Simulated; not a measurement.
Task: The mean radii <r> (bohr) of the occupied orbitals of an atom or ion are listed with their occupations. All-electron calculation, Dirac Kohn-Sham, PBE, spin-unpolarised, spherical densities, point nucleus. Program: a radial shooting solver on a logarithmic mesh with Libxc functionals.

orbital     occ.      <r>
1s1/2          2  0.01320
2s1/2          2  0.05462
2p1/2          2  0.04412
2p3/2          4  0.05464
3s1/2          2   0.1424
3p1/2          2   0.1336
3p3/2          4   0.1525
3d3/2          4   0.1313
3d5/2          6   0.1369
4s1/2          2   0.3089
4p1/2          2   0.3069
4p3/2          4   0.3440
4d3/2          4   0.3398
4d5/2          6   0.3508
4f5/2          6   0.3379
4f7/2          8   0.3433
5s1/2          2   0.6398
5p1/2          2   0.6641
5p3/2          4   0.7437
5d3/2          4   0.8283
5d5/2          6   0.8565
6s1/2          2    1.420
6p1/2          2    1.593
6p3/2          4    1.849
7s1/2          1    3.774
5f5/2    2.57143    1.389
5f7/2    3.42857    1.447

Name the element and its charge. Open shells, if any, are shared by 2j + 1.

Result: Z = 94, plutonium, charge +1: Pu+ in [Rn] 5f6 7s1. The 1s radius gives Z: for a bare nucleus <r> = (2 gamma + 1)/(2Z) with gamma = sqrt(1 - (Z/c)^2), 0.01306 bohr for Z = 94, and screening makes it slightly larger (0.01320 here). The occupations add up to 93, and the charge is Z minus that.

The calculation behind this took 0.22 s of wall time on one thread (processor not recorded).
